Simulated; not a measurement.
`[CH3][GeH2][C]#CF` → `C#CF` + `[CH3][GeH]` at 400 K and 1 bar (germylene formation by 1,1-elimination).

Computed with an electronic-structure code on PBE0-D4/def2-TZVP structures; ΔE is electronic, products minus reactants. CCSD(T)/CBS adds triple-zeta CCSD(T) − MP2 to the extrapolated MP2 energy (def2 sets, frozen cores). This one scheme is used for every species. For Ge outer-core shells are correlated without core-valence functions, which leaves a few kJ/mol of doubt a bond. Scalar relativity is left out up to krypton.

```
            species  CCSD(T)/CBS energy (Eh)  H − E (kJ/mol)  S (J/(mol·K))
`[CH3][GeH2][C]#CF`              -2292.97901           203.1          388.4
             `C#CF`               -176.38388            70.6          244.8
       `[CH3][GeH]`              -2116.52215           127.5          291.3
```

H − E and S are ideal-gas, rigid-rotor, harmonic terms from PBE0-D4/def2-TZVP. 1 Eh = 2625.50 kJ/mol, R = 8.31446 J/(mol·K).

By hand: ΔE, ΔH, ΔS and ΔG.

ΔE = (-176.38388) + (-2116.52215) − (-2292.97901) = 0.07298 Eh = 191.6 kJ/mol. Δ(H − E) = 70.6 + 127.5 − 203.1 = -5.0, so ΔH = 186.6 kJ/mol. ΔS = 244.8 + 291.3 − 388.4 = 147.7 J/(mol·K). ΔG = 186.6 − 400 × (147.7)/1000 = 127.5 kJ/mol.

By hand: the equilibrium constant, and the temperature at which ΔG would vanish if ΔH and ΔS stayed fixed.

log₁₀ K = −ΔG/(RT ln 10) = -16.6. ΔG = 0 at ΔH/ΔS = 1263 K.

The number of gas molecules changes by +1, which sets the sign of ΔS. A doubt of 5 kJ/mol in ΔE shifts log₁₀ K by 0.7 here. These are equilibria of isolated gas molecules and say nothing of rates. Largest T1 diagnostic: 0.013 (customary marks: 0.02 for closed shells, 0.045 for open ones).

Wall-clock times of runs on species here (4 to 10 atoms): PBE0-D4/def2-TZVP relaxation (3 runs), 7 to 15 s each; PBE0-D4/def2-TZVP vibrational analysis (3 runs), 20 to 80 s each. They ran on 2 to 4 threads of AMD EPYC 7R13 or Intel Xeon 6975P-C. The hosts were shared with other jobs. The program was a development build.
